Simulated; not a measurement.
A set of 12 reactions (atomization), with CCSD(T)/CBS values in kJ/mol:

```csv
reaction,ΔE
`[O]=[Al][OH]` → Al• + H• + 2 O•,1446.0
`N#Cc1cccnc1` → 6 C• + 4 H• + 2 N•,5979.3
`C=C=CN` → 3 C• + 5 H• + N•,3640.1
`CC(C)CCC(C)C` → 8 C• + 18 H•,10380.6
`[OH][GeH2][SiH2]S` → Ge• + 6 H• + O• + S• + Si•,3011.6
`OC1=CS1` → 2 C• + 2 H• + O• + S•,2287.1
`BO[Si](F)(F)Br` → B• + Br• + 2 F• + 2 H• + O• + Si•,3331.6
`FC1(Cl)CCC1` → 4 C• + Cl• + F• + 6 H•,4781.5
`F[SiH2]/C=C\[SiH2]F` → 2 C• + 2 F• + 6 H• + 2 Si•,4608.7
`[SiH3][O][In]([O][SiH3])[O][SiH3]` → 9 H• + In• + 3 O• + 3 Si•,5283.2
`O[Si](O)([SiH3])Br` → Br• + 5 H• + 2 O• + 2 Si•,3462.4
`[SiH3]C1O[SiH2]O1` → C• + 6 H• + 2 O• + 2 Si•,3930.7
```

Isolated molecules relaxed with PBE0-D4/def2-TZVP; ΔE leaves out vibrations. CCSD(T)/CBS adds triple-zeta CCSD(T) − MP2 to the extrapolated MP2 energy (def2 sets, frozen cores). Small cases extrapolate CCSD(T) itself. DFT in def2-TZVPP. B3LYP here is the variant with VWN-RPA as its local correlation; programs differ in this. No spin–orbit coupling; open shells (•) take unrestricted orbitals. Spin–orbit coupling would lower the free atoms: a little for Al, B, C, Cl, F, O, S, Si; clearly for Br, Ge; strongly for In. def2 core potentials past Kr. Bonds to Br, Ge, In are less sure, by a few kJ/mol each and by 10 to 20 or more in all where they break to atoms, as the def2 sets lack core-valence functions. Scalar relativity is left out up to krypton. One conformer a species, not always the lowest.

Problem. Give the mean, mean absolute and largest difference (level minus CCSD(T)/CBS, kJ/mol) for: r2SCAN-D4, PBE0-D4, B3LYP-D4, ωB97M-V, r2SCAN, PBE0, MP2/def2-TZVPP, SCS-MP2/def2-TZVPP, CCSD/def2-TZVPP, MP2/def2-QZVPP, SCS-MP2/def2-QZVPP, HF/CBS(def2), MP2/CBS(def2), CCSD/CBS(def2). (Estimate.)

Solution. Computed: 
| level | mean | mean absolute | largest |
| --- | --- | --- | --- |
| r2SCAN-D4 | 4.1 | 23.3 | -64.3 |
| PBE0-D4 | -10.1 | 73.0 | -174.2 |
| B3LYP-D4 | -18.6 | 36.6 | -96.0 |
| ωB97M-V | 2.6 | 24.1 | 55.2 |
| r2SCAN | -2.4 | 23.2 | -75.0 |
| PBE0 | -32.0 | 75.7 | -209.6 |
| MP2/def2-TZVPP | -27.1 | 52.6 | -125.6 |
| SCS-MP2/def2-TZVPP | -58.6 | 58.6 | -145.6 |
| CCSD/def2-TZVPP | -191.6 | 191.6 | -317.9 |
| MP2/def2-QZVPP | 44.6 | 49.7 | 161.5 |
| SCS-MP2/def2-QZVPP | 21.3 | 24.6 | 82.0 |
| HF/CBS(def2) | -1200.9 | 1200.9 | -2459.0 |
| MP2/CBS(def2) | 93.1 | 93.1 | 229.5 |
| CCSD/CBS(def2) | -72.0 | 72.0 | -148.2 |

The largest T1 diagnostic in the set is 0.024, for `[O]=[Al][OH]` (customary mark 0.02).

CCSD(T)/CBS is a level of theory with its own doubt, and the functionals carry their triple-zeta basis error, so these figures describe this set and don't rank the functionals.

Wall-clock times of runs on species here (4 to 26 atoms): PBE0-D4/def2-TZVPP single point (12 runs), 0.35 to 8 s each on 2 to 6 threads, plus one NVIDIA H100 GPU for 4 of the runs; B97M-V/def2-TZVPP single point (8 runs), 0.8 to 9 s each on 2 to 6 threads, plus one NVIDIA H100 GPU for 3 of the runs; MP2/def2-QZVPP single point (11 runs), 3.9 to 26 s each on 2 to 6 threads, plus one NVIDIA H100 GPU for 4 of the runs; PBE0-D4/def2-TZVP vibrational analysis (7 runs), 4 s to 3.5 min each on 2 to 4 threads, plus one NVIDIA H100 GPU for 2 of the runs. They ran on various AMD EPYC, Arm Neoverse and Intel Xeon processors (where recorded). Some hosts and some GPUs were shared, so the times are rough. The program was a development build.
